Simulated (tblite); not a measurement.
Compound: C5H7FGeO.
SMILES with atom numbers: `[F:1][C:2]1=[C:3]([CH:4]2[CH2:5][CH2:6]2)[O:7][GeH2:8]1` (hydrogens: H9 on C4; H10, H11 on C5; H12, H13 on C6; H14, H15 on Ge8)

Computed with GFN2-xTB (tblite), gas phase: L-BFGS steps from a force-field or distance-geometry start until the largest atomic force falls under 0.01 eV/Å.

The end geometry, which sets the zero of energy:
```
atom  x, y, z in Å
F1      1.4556    0.6019    2.2522
C2      1.4870    0.3612    0.9238
C3      0.4665    0.1052    0.0894
C4     -0.9693    0.0050    0.3163
C5     -1.9107    0.4734   -0.7667
C6     -1.7675   -0.9830   -0.4994
O7      0.9875   -0.0751   -1.1713
Ge8     2.7395    0.2138   -0.5547
H9     -1.2527    0.1668    1.3486
H10    -2.8134    0.9776   -0.4581
H11    -1.4599    0.8687   -1.6635
H12    -2.5698   -1.5064   -0.0027
H13    -1.2187   -1.5757   -1.2143
H14     3.5339   -1.0395   -0.8369
H15     3.2877    1.4142   -1.2903
```

Problem. These geometries come from the run, each turned onto the end geometry. Order them by energy, lowest first.
A.
```
atom  x, y, z in Å
F1      1.4614    0.2691    2.2759
C2      1.4879    0.2577    0.9258
C3      0.4614    0.1940    0.0637
C4     -0.9776    0.1101    0.2845
C5     -1.9168    0.4066   -0.8513
C6     -1.7551   -1.0005   -0.3840
O7      0.9826    0.1936   -1.2104
Ge8     2.7414    0.2404   -0.5590
H9     -1.2644    0.3790    1.2916
H10    -2.8273    0.9392   -0.6236
H11    -1.4568    0.6841   -1.7880
H12    -2.5533   -1.4592    0.1829
H13    -1.2006   -1.6792   -1.0146
H14     3.3981   -1.0195   -1.0608
H15     3.4149    1.4928   -1.0603
```
B.
```
atom  x, y, z in Å
F1      1.5938    0.1081    2.1210
C2      1.5131    0.1814    0.7784
C3      0.4530    0.2241   -0.0298
C4     -1.0121    0.1910    0.2597
C5     -2.0257    0.3975   -0.8341
C6     -1.7621   -0.9797   -0.3327
O7      1.0201    0.2692   -1.3405
Ge8     2.7915    0.2407   -0.6497
H9     -1.3185    0.5149    1.2552
H10    -2.9899    0.8068   -0.5619
H11    -1.6696    0.6819   -1.8105
H12    -2.5523   -1.4598    0.2298
H13    -1.1530   -1.6218   -0.9487
H14     3.5339   -1.0667   -0.8105
H15     3.5734    1.5204   -0.8532
```
C.
```
atom  x, y, z in Å
F1      1.4152    0.1430    2.2513
C2      1.4716    0.2194    0.9012
C3      0.4690    0.2308    0.0060
C4     -0.9744    0.1705    0.2361
C5     -1.9873    0.3963   -0.8584
C6     -1.7479   -0.9857   -0.3682
O7      1.0278    0.2692   -1.2523
Ge8     2.7698    0.2237   -0.5430
H9     -1.2247    0.4775    1.2510
H10    -2.9005    0.8925   -0.5694
H11    -1.6362    0.6709   -1.8407
H12    -2.4767   -1.4623    0.2660
H13    -1.2033   -1.6716   -0.9986
H14     3.4856   -1.0190   -1.0100
H15     3.5077    1.4531   -0.9987
```
D.
```
atom  x, y, z in Å
F1      1.4939    0.3296    2.2887
C2      1.4933    0.2528    0.9415
C3      0.4563    0.1582    0.0936
C4     -0.9842    0.0826    0.3084
C5     -1.8977    0.4295   -0.8381
C6     -1.7629   -0.9911   -0.4170
O7      0.9645    0.1121   -1.1848
Ge8     2.7283    0.2439   -0.5596
H9     -1.2870    0.3426    1.3140
H10    -2.8120    0.9570   -0.6156
H11    -1.4189    0.7242   -1.7587
H12    -2.5716   -1.4644    0.1190
H13    -1.1896   -1.6535   -1.0461
H14     3.4508   -1.0043   -1.0059
H15     3.3326    1.4890   -1.1672
```
E.
```
atom  x, y, z in Å
F1      1.4714    0.4878    2.2720
C2      1.4949    0.2946    0.9360
C3      0.4657    0.1034    0.0945
C4     -0.9725    0.0400    0.3134
C5     -1.8954    0.4604   -0.8052
C6     -1.7705   -0.9803   -0.4625
O7      0.9772   -0.0431   -1.1744
Ge8     2.7309    0.2185   -0.5579
H9     -1.2636    0.2458    1.3356
H10    -2.8019    0.9819   -0.5398
H11    -1.4218    0.8055   -1.7110
H12    -2.5815   -1.4632    0.0590
H13    -1.2184   -1.6135   -1.1384
H14     3.5417   -1.0034   -0.9240
H15     3.2394    1.4738   -1.2249
```

Solution. E (0.004 eV), D (0.012 eV), A (0.020 eV), C (0.056 eV), B (0.338 eV).

In the order of the answer:

```csv
step,E above end (eV),largest force (eV/Å),rms force component (eV/Å),rms distance from end (Å),rms bond change (Å),bond most changed (Å)
59,0.004,0.06,0.021,0.072,0.001,C2–Ge8 -0.003
44,0.012,0.06,0.022,0.153,0.001,O7–Ge8 -0.004
29,0.020,0.12,0.034,0.200,0.003,C4–C5 -0.006
12,0.056,0.23,0.073,0.258,0.004,C4–C6 +0.007
3,0.338,0.74,0.241,0.299,0.019,C3–O7 +0.053
```

The cost below is that of the whole relaxation. Hardware: one thread, Intel Xeon at 2.50 GHz (x86_64), shared host with 64 logical CPUs at a one-minute load of 63. Cost: 2.1 s of wall time.
